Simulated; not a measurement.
Species: Mg2+. Configuration: [He] 2s1.5 2p6 3s0.5 (fractional occupations, a model configuration).

All-electron calculation, scalar-relativistic Kohn-Sham, exchange-only PBE, spin-polarised, spherical densities, finite nucleus; open shells are filled with parallel spins first; Fermi nuclear charge, rms radius 3.057 fm. Program: a radial shooting solver on a logarithmic mesh with Libxc functionals.

Energy parts (eV):
part                  energy
total              -5375.667
kinetic             5391.587
electron-nucleus  -12657.240
Hartree             2304.082
exchange            -414.096

Orbitals (lengths in bohr, moments of r in powers of bohr; r(max) is where P^2 peaks):
[
 {"orbital": "1s up", "occ.": "1", "eigenvalue (eV)": "-1290.669", "<r>": "0.1306", "r(max)": "0.08502", "<r^4>": "0.001372", "<1/r>": "11.63"},
 {"orbital": "1s down", "occ.": "1", "eigenvalue (eV)": "-1289.914", "<r>": "0.1306", "r(max)": "0.08505", "<r^4>": "0.001372", "<1/r>": "11.63"},
 {"orbital": "2s up", "occ.": "1", "eigenvalue (eV)": "-107.1066", "<r>": "0.6853", "r(max)": "0.5423", "<r^4>": "0.5988", "<1/r>": "2.135"},
 {"orbital": "2s down", "occ.": "0.5", "eigenvalue (eV)": "-105.4798", "<r>": "0.6869", "r(max)": "0.5429", "<r^4>": "0.6050", "<1/r>": "2.130"},
 {"orbital": "2p up", "occ.": "3", "eigenvalue (eV)": "-73.9936", "<r>": "0.6663", "r(max)": "0.4719", "<r^4>": "0.7325", "<1/r>": "2.004"},
 {"orbital": "2p down", "occ.": "3", "eigenvalue (eV)": "-72.5094", "<r>": "0.6677", "r(max)": "0.4717", "<r^4>": "0.7390", "<1/r>": "2.002"},
 {"orbital": "3s up", "occ.": "0.5", "eigenvalue (eV)": "-21.0164", "<r>": "2.412", "r(max)": "2.084", "<r^4>": "70.33", "<1/r>": "0.5628"}
]

The highest occupied level is 3s up at -21.016 eV. The density falls to 0.001 e/bohr^3 at r = 3.16 bohr. The electron density at the nucleus is 1147 e/bohr^3 (large components only).

The run behind this took 0.15 s on one thread (processor not recorded).
